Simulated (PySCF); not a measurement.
Unrelated species, one level of theory. Computed with TDDFT CAM-B3LYP/def2-SVPD, vertical, gas phase, core orbitals frozen in the response in PySCF 2.14.0, density-fitted response routines. Geometries: PBE0-D3(BJ)/def2-SVP; one conformer of each isolated species. Triplets are in the Tamm–Dancoff approximation. Atoms past krypton carry core potentials; spin–orbit coupling is left out.

Question: Rank by computed lowest singlet excitation energy, lowest first.
A. `CC(CB)C`
B. `[O+]#[C-]->[Mo]1(<-[C-]#[O+])(<-[C-]#[O+])(<-[C-]#[O+])(<-[C-]#[O+])<-[CH2]=[CH2]->1`
C. `C(C(F)F)C(=O)O[SiH3]`
D. `c1cc[c]([Cu]<-[c-]2[nH]cc[nH+]2)cc1`
E. `[H]/N=C(\C)C(=C)F`

Answer: B (3.56 eV), D (4.14 eV), E (4.86 eV), A (5.73 eV), C (5.92 eV).

| SMILES | S1 (eV) | HOMO (eV) | LUMO (eV) | α (au) | f (S1) | S1 mainly |
| --- | --- | --- | --- | --- | --- | --- |
| [O+]#[C-]->[Mo]1(<-[C-]#[O+])(<-[C-]#[O+])(<-[C-]#[O+])(<-[C-]#[O+])<-[CH2]=[CH2]->1 | 3.56 | -7.80 | -0.66 | 148.8 | 0.000 | H→L+1 (95%) |
| c1cc[c]([Cu]<-[c-]2[nH]cc[nH+]2)cc1 | 4.14 | -6.85 | 0.44 | 144.7 | 0.020 | H→L+1 (87%) |
| [H]/N=C(\C)C(=C)F | 4.86 | -8.75 | -0.30 | 58.0 | 0.001 | H-1→L (96%) |
| [H]B([H])CC(C)C | 5.73 | -9.90 | -0.12 | 64.8 | 0.000 | H→L (74%) |
| O=C(CC(F)F)O[SiH3] | 5.92 | -10.28 | 0.57 | 70.1 | 0.000 | H→L (76%) |

H and L stand for HOMO and LUMO.

- `[O+]#[C-]->[Mo]1(<-[C-]#[O+])(<-[C-]#[O+])(<-[C-]#[O+])(<-[C-]#[O+])<-[CH2]=[CH2]->1`: for S1 the Löwdin share of molybdenum is 55% in HOMO and at most 9% in LUMO+1.
- `c1cc[c]([Cu]<-[c-]2[nH]cc[nH+]2)cc1`: for S1 the Löwdin share of copper is 40% in HOMO and 30% in LUMO+1.
- `[H]/N=C(\C)C(=C)F`: Löwdin shares by element: HOMO carbon 58% or more, nitrogen 16%, fluorine 11%; LUMO carbon 57% or more, nitrogen 23% (atoms not listed hold the other 20%).
- `[H]B([H])CC(C)C`: Löwdin shares by element: HOMO carbon 35% or more, boron 19%, hydrogen 11% or more (atoms not listed hold the other 36%); LUMO boron 54%, hydrogen 20% or more, carbon 14% or more.
- `O=C(CC(F)F)O[SiH3]`: S1 has the pattern of n→π* at C=O.

Cost: 5 timed runs behind this (TDDFT CAM-B3LYP/def2-SVPD; inputs of 12 to 21 atoms) took 76 s to 11 min of wall time each (median 7 min), on one thread of various AMD EPYC, Arm Neoverse and Intel Xeon processors (where recorded). Some hosts were shared, so the times are rough.
